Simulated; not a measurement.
Molecular dynamics of H2CO

Input:

```yaml
crystal:
  lattice:
    - [6.906233, 0.0, 0.0]
    - [0.0, 6.906233, 0.0]
    - [0.0, 0.0, 6.906233]
  atoms:
    - { symbol: O, position: [0.02760902, 0.33225846, 0.59639458] }
    - { symbol: C, position: [0.06401529, 0.36733824, 0.7644772] }
    - { symbol: H, position: [0.10795028, 0.25200172, 0.86897523] }
    - { symbol: H, position: [0.05952096, 0.51954775, 0.82294155] }
    - { symbol: O, position: [0.33379, 0.68213795, 0.3360456] }
    - { symbol: C, position: [0.193076, 0.63700255, 0.24019501] }
    - { symbol: H, position: [0.0977477, 0.74914072, 0.17136295] }
    - { symbol: H, position: [0.15031128, 0.48325053, 0.21989229] }
    - { symbol: O, position: [0.30117519, 0.16147781, 0.14220709] }
    - { symbol: C, position: [0.46526615, 0.09965133, 0.15677117] }
    - { symbol: H, position: [0.50670335, -0.04208035, 0.09102932] }
    - { symbol: H, position: [0.58001691, 0.18257719, 0.23450113] }
    - { symbol: O, position: [0.31370596, -0.19408948, 0.79886488] }
    - { symbol: C, position: [0.30295913, -0.06474593, 0.68076968] }
    - { symbol: H, position: [0.41621962, 0.05014914, 0.67089834] }
    - { symbol: H, position: [0.17901669, -0.05082592, 0.57875461] }
    - { symbol: O, position: [0.75102798, 0.47721973, 1.14907221] }
    - { symbol: C, position: [0.69914289, 0.57838879, 1.01474769] }
    - { symbol: H, position: [0.7218822, 0.73858984, 1.01192771] }
    - { symbol: H, position: [0.62408133, 0.51807541, 0.88460348] }
    - { symbol: O, position: [0.75971081, 0.93476762, 0.72782066] }
    - { symbol: C, position: [0.80321195, 0.85434273, 0.57812753] }
    - { symbol: H, position: [0.73180623, 0.88993414, 0.43762704] }
    - { symbol: H, position: [0.91528837, 0.73764931, 0.57293315] }
basis:
  ecutwfc: 420.0
kpoints:
  mp_grid: { grid: [1, 1, 1] }
hamiltonian:
  xc: pbe
  dispersion: d3bj
scf:
  occupations: { method: fermi_dirac, width: 0.05 }
  lower_state_search: "off"
md:
  timestep: 0.75
  n_steps: 300
  ensemble: nvt_langevin
  temperature: 1000.0
  initial_velocities: maxwell_boltzmann
  seed: 942355
  friction: 0.02
```

Command:

```bash
$ dft run input.yaml --threads 1 --pin off --max-ram 3072MiB --backend cpu --events-out ev --progress --plain --runs-dir out
```

It starts from a partly relaxed structure (largest force component 0.26 eV/Å).

Output, in part (step lines):

```
md step     0: t =     0.00 fs  T =   958.3 K  F+E_penalty+E_count = -5094.92682618 eV  E_kin = 2.972980 eV  (9 SCF iters)
[... lines left out ...]
```

The steps, from the saved trajectory:

```json
{"time (fs)": "0.0", "T (K)": "958", "potential energy less start (eV)": "0.000"}
{"time (fs)": "7.5", "T (K)": "527", "potential energy less start (eV)": "1.340"}
{"time (fs)": "15.0", "T (K)": "881", "potential energy less start (eV)": "0.728"}
{"time (fs)": "22.5", "T (K)": "785", "potential energy less start (eV)": "1.158"}
{"time (fs)": "30.0", "T (K)": "969", "potential energy less start (eV)": "1.095"}
{"time (fs)": "37.5", "T (K)": "766", "potential energy less start (eV)": "1.292"}
{"time (fs)": "45.0", "T (K)": "952", "potential energy less start (eV)": "0.940"}
{"time (fs)": "52.5", "T (K)": "830", "potential energy less start (eV)": "1.382"}
{"time (fs)": "60.0", "T (K)": "895", "potential energy less start (eV)": "2.069"}
{"time (fs)": "67.5", "T (K)": "1017", "potential energy less start (eV)": "1.787"}
{"time (fs)": "75.0", "T (K)": "1035", "potential energy less start (eV)": "1.584"}
{"time (fs)": "82.5", "T (K)": "829", "potential energy less start (eV)": "1.957"}
{"time (fs)": "90.0", "T (K)": "827", "potential energy less start (eV)": "1.717"}
{"time (fs)": "97.5", "T (K)": "742", "potential energy less start (eV)": "1.799"}
{"time (fs)": "105.0", "T (K)": "790", "potential energy less start (eV)": "1.678"}
{"time (fs)": "112.5", "T (K)": "784", "potential energy less start (eV)": "1.900"}
{"time (fs)": "120.0", "T (K)": "585", "potential energy less start (eV)": "2.086"}
{"time (fs)": "127.5", "T (K)": "498", "potential energy less start (eV)": "2.273"}
{"time (fs)": "135.0", "T (K)": "755", "potential energy less start (eV)": "1.613"}
{"time (fs)": "142.5", "T (K)": "793", "potential energy less start (eV)": "2.083"}
{"time (fs)": "150.0", "T (K)": "706", "potential energy less start (eV)": "2.459"}
{"time (fs)": "157.5", "T (K)": "895", "potential energy less start (eV)": "1.770"}
{"time (fs)": "165.0", "T (K)": "894", "potential energy less start (eV)": "1.199"}
{"time (fs)": "172.5", "T (K)": "794", "potential energy less start (eV)": "1.403"}
{"time (fs)": "180.0", "T (K)": "844", "potential energy less start (eV)": "1.692"}
{"time (fs)": "187.5", "T (K)": "905", "potential energy less start (eV)": "1.961"}
{"time (fs)": "195.0", "T (K)": "951", "potential energy less start (eV)": "2.114"}
{"time (fs)": "202.5", "T (K)": "1021", "potential energy less start (eV)": "2.123"}
{"time (fs)": "210.0", "T (K)": "999", "potential energy less start (eV)": "2.305"}
{"time (fs)": "217.5", "T (K)": "1006", "potential energy less start (eV)": "2.376"}
{"time (fs)": "225.0", "T (K)": "1274", "potential energy less start (eV)": "1.400"}
```

All steps were run. The mean temperature of the second half is 13 % below the set value. A run of 0.23 ps of so small a system gives no equilibrium averages. Limits of this set-up: coarse k mesh.

Mean squared displacements from the first frame to the last, about the centre of mass: O 0.70 Å², C 0.86 Å², H 2.85 Å².

Last frame:

```xyz
24
Lattice="6.9062 0.0000 0.0000 0.0000 6.9062 0.0000 0.0000 0.0000 6.9062" Properties=species:S:1:pos:R:3
O 0.472 2.610 4.743
C 1.475 1.998 5.024
H 1.477 1.396 5.920
H 2.364 2.297 4.306
O 2.108 4.029 2.100
C 1.389 3.369 1.456
H 0.728 2.643 1.850
H 1.575 3.353 0.312
O 2.844 0.203 2.107
C 3.549 -0.221 1.228
H 3.244 -0.326 0.175
H 4.603 -0.459 1.364
O 2.113 -1.361 5.494
C 1.609 -1.546 4.419
H 1.615 -0.694 3.677
H 1.431 -2.510 3.996
O 4.816 3.069 7.633
C 4.383 3.106 6.503
H 3.731 3.998 6.006
H 4.636 2.315 5.813
O 5.377 6.830 5.216
C 4.897 6.572 4.133
H 4.252 7.396 3.660
H 4.673 5.582 3.677
```

Time of the run: 9.6 min on 1 thread of Arm Neoverse V1, on a shared host, peak memory 0.41 GiB.
